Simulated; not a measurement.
Consider the formal exchange of groups at a C–C bond: `C#CC[SeH]` + `[OH][AlH2]` → `[OH][AlH][CH2][SeH]` + `C#C`.

Isolated molecules relaxed with PBE0-D4/def2-TZVP; ΔE leaves out vibrations. CCSD(T)/CBS is the MP2 limit (def2-TZVPP, def2-QZVPP) plus CCSD(T) − MP2 in def2-TZVPP, frozen cores. This one scheme is used for every species. Functionals use def2-TZVPP. For Se outer-core shells are correlated without core-valence functions, which leaves a few kJ/mol of doubt a bond. Scalar relativity is left out up to krypton. Each species was taken in one conformer, which may not be the lowest. Close contacts that the SMILES don't draw, and that count in the energies: Se···Al 2.72 Å in `[OH][AlH][CH2][SeH]`.

`C#CC[SeH]`:

Cartesian coordinates in Å:
```
C 1.186 1.437 1.015
C 0.671 0.556 0.384
C 0.031 -0.495 -0.367
Se -1.926 -0.326 -0.171
H 1.650 2.215 1.573
H 0.329 -1.475 0.006
H 0.276 -0.419 -1.426
H -2.217 -1.494 -1.015
```

`[OH][AlH2]`:

Cartesian coordinates in Å:
```
O 0.706 -0.281 -0.950
Al -0.353 0.269 0.255
H 1.286 -1.032 -0.839
H -0.410 -0.481 1.651
H -1.230 1.524 -0.117
```

`[OH][AlH][CH2][SeH]`:

Z-matrix (Å, degrees):
```
Al
C 1 1.940
Se 1 2.721 2 47.3
O 1 1.701 2 115.4 3 -101.1
H 1 1.583 2 122.1 3 82.2
H 2 1.091 1 115.3 3 104.1
H 2 1.086 1 126.3 3 -111.4
H 3 1.470 1 85.1 2 102.4
H 4 0.955 1 122.8 2 169.3
```

`C#C`:

Cartesian coordinates in Å:
```
C -0.503 0.264 -0.189
C 0.503 -0.264 0.189
H -1.398 0.733 -0.524
H 1.398 -0.733 0.524
```

| level | ΔE (eV) |
| --- | --- |
| CAM-B3LYP-D4 | -0.33 |
| CCSD(T)/def2-SVP | -0.33 |

Task: What does CCSD(T)/CBS give? (Best estimate.)

Result: the program gave: -0.47 eV. The listed levels differ from it by 0.14, 0.14 eV.

Largest T1 diagnostic among the species: 0.013.

At CCSD(T), def2-SVP lies +0.14 eV from the extrapolated value and def2-TZVPP +0.03 eV. Leaving LDA and LC-ωPBE aside and taking each functional with its dispersion term where it has one, the values, not all of them listed here, spread over 0.17 eV, from r2SCAN-D4 to B97M-V.

CCSD(T)/CBS has its own doubt, a few kJ/mol and more with outer-core shells, so smaller differences from it don't rank the levels.

Wall-clock times of runs on species here (4 to 9 atoms): PBE0-D4/def2-TZVPP single point (4 runs), 0.4 to 3.7 s each; B3LYP-D4/def2-TZVPP single point (4 runs), 0.45 to 5.5 s each; CCSD(T)/def2-SVP single point (4 runs), 0.25 to 6 s each; PBE0-D4/def2-TZVP relaxation (4 runs), 2.4 to 28 s each; MP2/def2-QZVPP single point (2 runs), 25 to 26 s each; PBE0-D4/def2-TZVP vibrational analysis (4 runs), 6 s to 2.4 min each. They ran on 2 to 4 threads of Arm Neoverse V1 (where recorded). Some hosts were shared, so the times are rough. The program was a development build.
